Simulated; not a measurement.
**Molecular dynamics of ClH$_{3}$Sn**

input.yaml

```yaml
crystal:
  periodic: [false, false, false]
  atoms:
    - { symbol: Sn, position_ang: [0.251459, 0.0, -0.449431] }
    - { symbol: Cl, position_ang: [1.31384, 0.0, 2.027952] }
    - { symbol: H, position_ang: [1.866068, 0.0, 0.394727] }
    - { symbol: H, position_ang: [-0.819385, 1.381396, -0.352424] }
    - { symbol: H, position_ang: [-0.819385, -1.381396, -0.352424] }
basis:
  gaussian: { orbitals: def2-SVP }
hamiltonian:
  xc: pbe
md:
  timestep: 0.5
  n_steps: 200
  ensemble: nve
  temperature: 300.0
  initial_velocities: maxwell_boltzmann
  seed: 2706
```

Run as:

```bash
$ dft run input.yaml --threads 1 --pin off --max-ram 2048MiB --backend cpu --events-out ev --progress --plain --runs-dir out
```

It starts at the highest image of a converged band, a first-order saddle point between two minima.

Output, in part (one step line in 4, the closing report, with atoms numbered from 0):

```
md step     0: t =     0.00 fs  T =   300.0 K  F+E_penalty+E_count = -18392.16408049 eV  E_kin = 0.116334 eV  conserved = -18392.04774649 eV  (25 SCF iters)
md step     4: t =     2.00 fs  T =   271.7 K  F+E_penalty+E_count = -18392.15303626 eV  E_kin = 0.105367 eV  conserved = -18392.04766944 eV  (27 SCF iters)
md step     8: t =     4.00 fs  T =   230.0 K  F+E_penalty+E_count = -18392.13674362 eV  E_kin = 0.089192 eV  conserved = -18392.04755149 eV  (26 SCF iters)
md step    12: t =     6.00 fs  T =   246.5 K  F+E_penalty+E_count = -18392.14308454 eV  E_kin = 0.095581 eV  conserved = -18392.04750306 eV  (26 SCF iters)
md step    16: t =     8.00 fs  T =   352.1 K  F+E_penalty+E_count = -18392.18407221 eV  E_kin = 0.136523 eV  conserved = -18392.04754888 eV  (26 SCF iters)
md step    20: t =    10.00 fs  T =   521.7 K  F+E_penalty+E_count = -18392.24993794 eV  E_kin = 0.202319 eV  conserved = -18392.04761857 eV  (26 SCF iters)
md step    24: t =    12.00 fs  T =   724.6 K  F+E_penalty+E_count = -18392.32851273 eV  E_kin = 0.280967 eV  conserved = -18392.04754587 eV  (26 SCF iters)
md step    28: t =    14.00 fs  T =  1022.4 K  F+E_penalty+E_count = -18392.44374835 eV  E_kin = 0.396470 eV  conserved = -18392.04727789 eV  (26 SCF iters)
md step    32: t =    16.00 fs  T =  1569.2 K  F+E_penalty+E_count = -18392.65582014 eV  E_kin = 0.608496 eV  conserved = -18392.04732370 eV  (24 SCF iters)
md step    36: t =    18.00 fs  T =  2335.9 K  F+E_penalty+E_count = -18392.95381554 eV  E_kin = 0.905824 eV  conserved = -18392.04799172 eV  (25 SCF iters)
md step    40: t =    20.00 fs  T =  2997.3 K  F+E_penalty+E_count = -18393.21078920 eV  E_kin = 1.162285 eV  conserved = -18392.04850463 eV  (24 SCF iters)
md step    44: t =    22.00 fs  T =  3318.3 K  F+E_penalty+E_count = -18393.33526071 eV  E_kin = 1.286784 eV  conserved = -18392.04847688 eV  (26 SCF iters)
md step    48: t =    24.00 fs  T =  3351.1 K  F+E_penalty+E_count = -18393.34771516 eV  E_kin = 1.299472 eV  conserved = -18392.04824313 eV  (26 SCF iters)
md step    52: t =    26.00 fs  T =  3255.6 K  F+E_penalty+E_count = -18393.31053192 eV  E_kin = 1.262448 eV  conserved = -18392.04808347 eV  (26 SCF iters)
md step    56: t =    28.00 fs  T =  3137.6 K  F+E_penalty+E_count = -18393.26475880 eV  E_kin = 1.216715 eV  conserved = -18392.04804378 eV  (26 SCF iters)
md step    60: t =    30.00 fs  T =  3021.3 K  F+E_penalty+E_count = -18393.21966601 eV  E_kin = 1.171604 eV  conserved = -18392.04806225 eV  (26 SCF iters)
md step    64: t =    32.00 fs  T =  2885.5 K  F+E_penalty+E_count = -18393.16704379 eV  E_kin = 1.118935 eV  conserved = -18392.04810920 eV  (26 SCF iters)
md step    68: t =    34.00 fs  T =  2682.6 K  F+E_penalty+E_count = -18393.08843515 eV  E_kin = 1.040256 eV  conserved = -18392.04817885 eV  (26 SCF iters)
md step    72: t =    36.00 fs  T =  2362.0 K  F+E_penalty+E_count = -18392.96397320 eV  E_kin = 0.915946 eV  conserved = -18392.04802678 eV  (24 SCF iters)
md step    76: t =    38.00 fs  T =  2010.1 K  F+E_penalty+E_count = -18392.82704447 eV  E_kin = 0.779461 eV  conserved = -18392.04758335 eV  (24 SCF iters)
md step    80: t =    40.00 fs  T =  1862.3 K  F+E_penalty+E_count = -18392.76969183 eV  E_kin = 0.722179 eV  conserved = -18392.04751236 eV  (25 SCF iters)
md step    84: t =    42.00 fs  T =  1962.7 K  F+E_penalty+E_count = -18392.80899881 eV  E_kin = 0.761082 eV  conserved = -18392.04791705 eV  (25 SCF iters)
md step    88: t =    44.00 fs  T =  2095.6 K  F+E_penalty+E_count = -18392.86079297 eV  E_kin = 0.812638 eV  conserved = -18392.04815499 eV  (25 SCF iters)
md step    92: t =    46.00 fs  T =  2109.9 K  F+E_penalty+E_count = -18392.86632159 eV  E_kin = 0.818194 eV  conserved = -18392.04812758 eV  (26 SCF iters)
md step    96: t =    48.00 fs  T =  2008.2 K  F+E_penalty+E_count = -18392.82679823 eV  E_kin = 0.778749 eV  conserved = -18392.04804918 eV  (24 SCF iters)
md step   100: t =    50.00 fs  T =  1836.9 K  F+E_penalty+E_count = -18392.76028133 eV  E_kin = 0.712306 eV  conserved = -18392.04797555 eV  (24 SCF iters)
md step   104: t =    52.00 fs  T =  1642.8 K  F+E_penalty+E_count = -18392.68492110 eV  E_kin = 0.637055 eV  conserved = -18392.04786574 eV  (24 SCF iters)
md step   108: t =    54.00 fs  T =  1492.3 K  F+E_penalty+E_count = -18392.62640595 eV  E_kin = 0.578698 eV  conserved = -18392.04770773 eV  (25 SCF iters)
md step   112: t =    56.00 fs  T =  1479.7 K  F+E_penalty+E_count = -18392.62130293 eV  E_kin = 0.573784 eV  conserved = -18392.04751852 eV  (24 SCF iters)
md step   116: t =    58.00 fs  T =  1700.7 K  F+E_penalty+E_count = -18392.70704534 eV  E_kin = 0.659499 eV  conserved = -18392.04754610 eV  (23 SCF iters)
md step   120: t =    60.00 fs  T =  2125.8 K  F+E_penalty+E_count = -18392.87223776 eV  E_kin = 0.824344 eV  conserved = -18392.04789419 eV  (24 SCF iters)
md step   124: t =    62.00 fs  T =  2573.3 K  F+E_penalty+E_count = -18393.04596986 eV  E_kin = 0.997861 eV  conserved = -18392.04810929 eV  (23 SCF iters)
md step   128: t =    64.00 fs  T =  2931.3 K  F+E_penalty+E_count = -18393.18476071 eV  E_kin = 1.136699 eV  conserved = -18392.04806195 eV  (24 SCF iters)
md step   132: t =    66.00 fs  T =  3231.4 K  F+E_penalty+E_count = -18393.30106228 eV  E_kin = 1.253067 eV  conserved = -18392.04799498 eV  (24 SCF iters)
md step   136: t =    68.00 fs  T =  3514.6 K  F+E_penalty+E_count = -18393.41094348 eV  E_kin = 1.362873 eV  conserved = -18392.04807037 eV  (23 SCF iters)
md step   140: t =    70.00 fs  T =  3725.8 K  F+E_penalty+E_count = -18393.49307926 eV  E_kin = 1.444789 eV  conserved = -18392.04828994 eV  (24 SCF iters)
md step   144: t =    72.00 fs  T =  3717.3 K  F+E_penalty+E_count = -18393.48995183 eV  E_kin = 1.441498 eV  conserved = -18392.04845340 eV  (24 SCF iters)
md step   148: t =    74.00 fs  T =  3388.1 K  F+E_penalty+E_count = -18393.36203152 eV  E_kin = 1.313826 eV  conserved = -18392.04820533 eV  (24 SCF iters)
md step   152: t =    76.00 fs  T =  2872.0 K  F+E_penalty+E_count = -18393.16148993 eV  E_kin = 1.113697 eV  conserved = -18392.04779244 eV  (24 SCF iters)
md step   156: t =    78.00 fs  T =  2381.6 K  F+E_penalty+E_count = -18392.97137356 eV  E_kin = 0.923519 eV  conserved = -18392.04785434 eV  (24 SCF iters)
md step   160: t =    80.00 fs  T =  1898.1 K  F+E_penalty+E_count = -18392.78398456 eV  E_kin = 0.736059 eV  conserved = -18392.04792592 eV  (26 SCF iters)
md step   164: t =    82.00 fs  T =  1382.2 K  F+E_penalty+E_count = -18392.58366170 eV  E_kin = 0.535976 eV  conserved = -18392.04768601 eV  (26 SCF iters)
md step   168: t =    84.00 fs  T =   962.3 K  F+E_penalty+E_count = -18392.42058414 eV  E_kin = 0.373151 eV  conserved = -18392.04743305 eV  (26 SCF iters)
md step   172: t =    86.00 fs  T =   789.4 K  F+E_penalty+E_count = -18392.35349035 eV  E_kin = 0.306119 eV  conserved = -18392.04737126 eV  (26 SCF iters)
md step   176: t =    88.00 fs  T =   902.4 K  F+E_penalty+E_count = -18392.39744393 eV  E_kin = 0.349935 eV  conserved = -18392.04750909 eV  (27 SCF iters)
md step   180: t =    90.00 fs  T =  1215.8 K  F+E_penalty+E_count = -18392.51919758 eV  E_kin = 0.471474 eV  conserved = -18392.04772341 eV  (26 SCF iters)
md step   184: t =    92.00 fs  T =  1602.2 K  F+E_penalty+E_count = -18392.66909200 eV  E_kin = 0.621311 eV  conserved = -18392.04778112 eV  (26 SCF iters)
md step   188: t =    94.00 fs  T =  2027.2 K  F+E_penalty+E_count = -18392.83380825 eV  E_kin = 0.786116 eV  conserved = -18392.04769199 eV  (26 SCF iters)
md step   192: t =    96.00 fs  T =  2525.5 K  F+E_penalty+E_count = -18393.02726089 eV  E_kin = 0.979333 eV  conserved = -18392.04792784 eV  (25 SCF iters)
md step   196: t =    98.00 fs  T =  2972.7 K  F+E_penalty+E_count = -18393.20106492 eV  E_kin = 1.152754 eV  conserved = -18392.04831124 eV  (26 SCF iters)
md step   200: t =   100.00 fs  T =  3178.5 K  F+E_penalty+E_count = -18393.28086000 eV  E_kin = 1.232546 eV  conserved = -18392.04831447 eV  (24 SCF iters)
Total energy: -18393.28089606 eV, -675.9406055166 hartree
Atom 0 at     0.250000     0.000020    -0.423436 Å, force     1.258438    -0.163711     1.257175 eV/Å
Atom 1 at     1.303365    -0.001630     2.007529 Å, force    -0.970044    -0.099151    -1.760522 eV/Å
Atom 2 at     1.765538     0.007836    -1.317491 Å, force    -0.373787    -0.009134     0.075578 eV/Å
Atom 3 at    -0.441821     1.632110    -0.535057 Å, force    -0.089418    -0.757906     0.042788 eV/Å
Atom 4 at    -0.556275    -1.584958    -0.800744 Å, force     0.174811     1.029901     0.384981 eV/Å
Dipole moment:    -0.391932    -0.000143    -0.656258 e Å
```

The run went to its last step. The conserved energy stayed within 0.16 meV per atom of its start (net change -0.11 meV per atom), so the integration is sound. The kinetic energy rose, since the run started high on the potential surface and went downhill. A run of 0.1 ps of so small a system gives no equilibrium averages. The orbitals stay closed-shell, which can raise the energy where a bond breaks towards radicals; this wasn't checked here.

Between its relaxed ends the band would form Cl2–H3 and break Sn1–H3. These pairs go: Cl2–H3 1.72 → 3.36 Å, Sn1–H3 1.82 → 1.76 Å. In the last frame they stand as before the step (other bonds may differ from the relaxed reactants and products). It ends as one piece, ClH3Sn. Pairs count as bonded within 1.25 times the sum of covalent radii (0.12 Å more for H–H).

Last frame:

```xyz
5
Properties=species:S:1:pos:R:3
Sn 0.250 0.000 -0.423
Cl 1.303 -0.002 2.007
H 1.766 0.008 -1.317
H -0.442 1.632 -0.535
H -0.556 -1.585 -0.801
```

Run time: 2.4 min on 1 thread of Intel(R) Xeon(R) Platinum 8488C (Sapphire Rapids), on a shared host, peak memory 0.11 GiB.
